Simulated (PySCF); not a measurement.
Intended: CH3BrOZn (SMILES C[O][Zn][Br]), singlet, at a GFN2-xTB geometry (such geometries of metal compounds can be far from the true shape), CASSCF(4,3)/STO-3G (PySCF).

Input for PySCF:
```python
from pyscf import gto, scf, mcscf
import numpy

mol = gto.M(
    atom='''
Zn   -0.19957221    0.03805809   -0.64998505
Br   -0.50967234    0.56280862    1.49439479
O     1.10769182   -0.92706294   -1.24179631
C     1.61039854   -1.44123338   -2.43837332
H     1.88927849   -0.64981748   -3.14088319
H     2.51023111   -2.00653113   -2.17487335
H     0.90226299   -2.11979218   -2.92389907
''',
    basis='sto-3g',
    verbose=3,
)

mf = scf.RHF(mol)
mf.kernel()
mc = mcscf.CASSCF(mf, 4, 3)
mc.fix_spin_(ss=0.0)
mc.kernel()
occ = numpy.linalg.eigvalsh(mc.fcisolver.make_rdm1(mc.ci, mc.ncas, mc.nelecas))[::-1]
ss = mc.fcisolver.spin_square(mc.ci, mc.ncas, mc.nelecas)[0]
print('natural occupations', occ.round(4), ' <S^2>', round(ss, 4))
```

What the program printed (banner, timings and long lists left out):

```
converged SCF energy = -4415.03617837855
Traceback (most recent call last):
  File "input.py", line 22, in <module>
  File "site-packages/pyscf/mcscf/mc1step.py", line 870, in kernel
  File "site-packages/pyscf/mcscf/casci.py", line 875, in check_sanity
  File "site-packages/pyscf/mcscf/casci.py", line 825, in ncore
AssertionError
```

### Question
Find the mistake and give the fix.

### Answer
The numbers of orbitals and electrons are swapped; PySCF takes orbitals first. The run stops with an error: `AssertionError`. Mend: CASSCF(mf, 3, 4).
```diff
 mf.kernel()
-mc = mcscf.CASSCF(mf, 4, 3)
+mc = mcscf.CASSCF(mf, 3, 4)
 mc.fix_spin_(ss=0.0)
```
The mended run converges to -4415.10208 Eh.
